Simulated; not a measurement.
Input and output for HfCp2(CN)2 (C₁₂H₁₀HfN₂).

```yaml
crystal:
  periodic: [false, false, false]
  atoms:
    - {symbol: Hf, position_ang: [0.409577, 0.000308, 0.001988]}
    - {symbol: C, position_ang: [-1.554257, 0.177948, 1.552732]}
    - {symbol: C, position_ang: [-0.638627, 1.193754, 1.953226]}
    - {symbol: C, position_ang: [0.532047, 0.554460, 2.469434]}
    - {symbol: C, position_ang: [0.341055, -0.853609, 2.382919]}
    - {symbol: C, position_ang: [-0.943152, -1.089753, 1.799939]}
    - {symbol: H, position_ang: [-2.556665, 0.340647, 1.138615]}
    - {symbol: H, position_ang: [-0.794969, 2.277263, 1.877194]}
    - {symbol: H, position_ang: [1.425045, 1.065917, 2.847797]}
    - {symbol: H, position_ang: [1.056826, -1.623854, 2.691454]}
    - {symbol: H, position_ang: [-1.386046, -2.074004, 1.600406]}
    - {symbol: C, position_ang: [-1.398057, -0.628412, -1.597094]}
    - {symbol: C, position_ang: [-0.207546, -1.183269, -2.148645]}
    - {symbol: C, position_ang: [0.649723, -0.104224, -2.521890]}
    - {symbol: C, position_ang: [-0.021230, 1.119323, -2.228684]}
    - {symbol: C, position_ang: [-1.281304, 0.799888, -1.641410]}
    - {symbol: H, position_ang: [-2.262965, -1.195409, -1.230901]}
    - {symbol: H, position_ang: [0.024568, -2.249936, -2.249356]}
    - {symbol: H, position_ang: [1.657374, -0.201963, -2.944863]}
    - {symbol: H, position_ang: [0.373375, 2.126604, -2.403573]}
    - {symbol: H, position_ang: [-2.040967, 1.522206, -1.317167]}
    - {symbol: C, position_ang: [1.779636, 1.766923, 0.011695]}
    - {symbol: N, position_ang: [2.512825, 2.691437, 0.027003]}
    - {symbol: C, position_ang: [1.791901, -1.756778, -0.020679]}
    - {symbol: N, position_ang: [2.531822, -2.675437, -0.050170]}
basis:
  gaussian: {orbitals: def2-mTZVP}
magnetization: {spin_polarized: true, initial_magnetization: 2}
hamiltonian: {xc: {name: B3LYP5}}
scf: {omitted_lower_state_checks: [starts]}
output: {forces: true}
```

```sh
$ dft run in.yaml --threads 2 --pin off --events-out ev --progress --plain --max-ram 22528MiB --backend cuda --devices 0, --max-vram 18GiB
```

Output, abridged:

```
Functional definition: B3LYP5
3177 factors; integrals over basis functions are off by at most 1.3e-3 eV
mean field evaluation 1: about -16858.2736 eV, gradient 7.5e1 eV
mean field evaluation 2: about -16795.1320 eV, gradient 1.4e2 eV
mean field evaluation 4: about -16883.5985 eV, gradient 1.9e1 eV
mean field evaluation 8: about -16885.2078 eV, gradient 1.0e0 eV
mean field evaluation 16: about -16885.3149 eV, gradient 1.9e-2 eV
mean field evaluation 32: about -16885.3149 eV, gradient 6.1e-4 eV
mean field -16885.31488611 eV, -620.5238767872 hartree, gradient 6.2e-6 eV, S^2 2.013658; 0 other end points of the search recorded, 0 dependent functions left out
reference -16885.31525491 eV, -620.5238903403 hartree; 55, 53 occupied and 277, 279 virtual orbitals, 3177 factors
Total energy: -16885.31525491 eV, -620.5238903403 hartree
Atom 0 at     0.409577     0.000308     0.001988 Å, force     0.631624     0.078879    -0.018195 eV/Å
Atom 1 at    -1.554257     0.177948     1.552732 Å, force    -0.305150     0.363587    -0.239684 eV/Å
Atom 2 at    -0.638627     1.193754     1.953226 Å, force     0.202312     0.645285    -0.042733 eV/Å
Atom 3 at     0.532047     0.554460     2.469434 Å, force    -0.091174     0.837030     0.209206 eV/Å
Atom 4 at     0.341055    -0.853609     2.382919 Å, force    -0.771838    -1.062815    -0.101212 eV/Å
Atom 5 at    -0.943152    -1.089753     1.799939 Å, force     0.657358    -0.923129     0.547440 eV/Å
Atom 6 at    -2.556665     0.340647     1.138615 Å, force     0.511188    -0.101470     0.367214 eV/Å
Atom 7 at    -0.794969     2.277263     1.877194 Å, force     0.093728    -0.656818     0.111219 eV/Å
Atom 8 at     1.425045     1.065917     2.847797 Å, force    -0.534473    -0.311834    -0.163032 eV/Å
Atom 9 at     1.056826    -1.623854     2.691454 Å, force    -0.423754     0.452718    -0.164840 eV/Å
Atom 10 at    -1.386046    -2.074004     1.600406 Å, force     0.267545     0.566127     0.193016 eV/Å
Atom 11 at    -1.398057    -0.628412    -1.597094 Å, force     0.095144    -0.891533    -0.426897 eV/Å
Atom 12 at    -0.207546    -1.183269    -2.148645 Å, force    -0.755607    -0.742534     0.529678 eV/Å
Atom 13 at     0.649723    -0.104224    -2.521890 Å, force     0.583517    -0.149685    -0.397133 eV/Å
Atom 14 at    -0.021230     1.119323    -2.228684 Å, force    -0.966740     0.877580     0.496613 eV/Å
Atom 15 at    -1.281304     0.799888    -1.641410 Å, force     0.309206     0.997799    -0.689723 eV/Å
Atom 16 at    -2.262965    -1.195409    -1.230901 Å, force     0.462101     0.326587    -0.282534 eV/Å
Atom 17 at     0.024568    -2.249936    -2.249356 Å, force    -0.157186     0.647492     0.036910 eV/Å
Atom 18 at     1.657374    -0.201963    -2.944863 Å, force    -0.617139     0.062497     0.166503 eV/Å
Atom 19 at     0.373375     2.126604    -2.403573 Å, force    -0.250963    -0.600198     0.096894 eV/Å
Atom 20 at    -2.040967     1.522206    -1.317167 Å, force     0.421903    -0.405520    -0.250093 eV/Å
Atom 21 at     1.779636     1.766923     0.011695 Å, force     1.019726     0.516935     0.027845 eV/Å
Atom 22 at     2.512825     2.691437     0.027003 Å, force    -0.698217    -0.657516    -0.013194 eV/Å
Atom 23 at     1.791901    -1.756778    -0.020679 Å, force     1.027732    -0.533210    -0.026098 eV/Å
Atom 24 at     2.531822    -2.675437    -0.050170 Å, force    -0.710844     0.663744     0.032830 eV/Å
Dipole moment:    -1.841946    -0.010752    -0.011058 e Å
Checks for a lower state left out: starts
```

Run time 9.5 s (2 threads of AMD EPYC 7R13 on a shared host and a share (18 GiB) of an NVIDIA H100 80GB HBM3), peak host memory 1.1 GiB.

In the def2 sets Hf takes a core potential; there is no spin–orbit coupling.
